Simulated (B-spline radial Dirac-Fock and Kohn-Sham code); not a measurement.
Electron momentum distribution of Fm⁸⁶⁺: Compton profiles

System: fermium as Fm⁸⁶⁺, 1s2 2s2 2p6 3s2 3p2.

Calculated with a radial finite-basis atomic code, using the impulse approximation on Dirac-Fock densities. pz is in atomic units of momentum; subshell profiles are per electron, for a selection of subshells; open shells are spread over both j values by their weights.

```tsv
pz	J total	J 1s1/2	J 2p3/2	J 3p3/2
0	0.2872	0.00646	0.0136	0.0304
0.84	0.2864	0.00646	0.0136	0.0304
1.1	0.2859	0.00646	0.0136	0.0304
1.5	0.2847	0.00646	0.0136	0.0304
2.1	0.2823	0.00646	0.0136	0.0304
2.8	0.2786	0.00645	0.0136	0.0304
3.8	0.2717	0.00644	0.0136	0.0302
5.2	0.2592	0.00642	0.0135	0.0297
7	0.2398	0.00639	0.0135	0.0282
9.5	0.2101	0.00634	0.0134	0.0246
13	0.1709	0.00623	0.0130	0.0174
17	0.1365	0.00608	0.0123	0.00941
23	0.1030	0.00579	0.0105	0.00307
32	0.06941	0.00525	0.00729	0.00169
```

J(0) = 0.2872. The 3s1/2 subshell gives the largest part, 32 %.

Mean momentum ⟨p⟩ by subshell (a.u.): 1s1/2 132, 2s1/2 47.5, 2p1/2 60.8, 2p3/2 46.3, 3s1/2 25.1, 3p1/2 29.6, 3p3/2 25.4.
